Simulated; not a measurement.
Reactions of C3H5FTe (`C=C(F)[Te]C`).

Isolated molecules relaxed with PBE0-D4/def2-TZVP; ΔE leaves out vibrations. CBS: MP2 limit from def2 TZ/QZ plus the TZ coupled-cluster correction, frozen cores. This one scheme is used for every species. Functionals use def2-TZVPP. Elements past krypton have def2 core potentials. For As, Ge, Te outer-core shells are correlated without core-valence functions, which leaves a few kJ/mol of doubt a bond. Scalar relativity is left out up to krypton. One conformer a species, not always the lowest.

| reaction | CCSD(T)/CBS(def2) (eV) |
| --- | --- |
| `C=C(F)[Te]C` → `FC1CC[Te]1` | -0.27 |
| `C=C(F)[Te]C` + GeH₄ → `C[Te][GeH3]` + `C=CF` | -0.98 |
| `C=C(F)[Te]C` + `[AlH2][SiH3]` → `C[Te][AlH][SiH3]` + `C=CF` | ? |
| `C=C(F)[Te]C` + `CB[SiH3]` → `CB[Te]C` + `C=C(F)[SiH3]` | -1.33 |
| `C=C(F)[Te]C` + `BF` → `C[Te]BF` + `C=CF` | -0.93 |
| `C=C(F)[Te]C` + `N[SiH2]F` → `C[Te][SiH](N)F` + `C=CF` | -0.88 |
| `C=C(F)[Te]C` + `O[SiH](F)S` → `C[Te][SiH](O)F` + `C=C(F)S` | 0.31 |
| `C=C(F)[Te]C` + `CC=N` → `C[Te]C(C)=N` + `C=CF` | -0.20 |
| `C=C(F)[Te]C` + NH₃ → `C=C(N)[Te]C` + H–F | ? |
| `C=C(F)[Te]C` + `O[AsH2]` → `C[Te][AsH]O` + `C=CF` | ? |

Question: Fill in the missing values. (Estimate.)

Answer: The calculation gave: `C=C(F)[Te]C` + `[AlH2][SiH3]` → `C[Te][AlH][SiH3]` + `C=CF`: -1.71 eV; `C=C(F)[Te]C` + NH₃ → `C=C(N)[Te]C` + H–F: -0.37 eV; `C=C(F)[Te]C` + `O[AsH2]` → `C[Te][AsH]O` + `C=CF`: -1.06 eV.

Largest T1 diagnostic: 0.013, for `BF`.

Wall-clock times of runs on species here (2 to 12 atoms): PBE0-D4/def2-TZVPP single point (24 runs), 0.15 to 19 s each on 2 to 4 threads; CCSD(T)/def2-TZVPP single point (24 runs), 0.25 s to 16 min each on 2 to 4 threads, plus one NVIDIA H100 GPU for one of the runs. They ran on various AMD EPYC and Arm Neoverse processors (where recorded). Some hosts and some GPUs were shared with other jobs. The program was a development build.
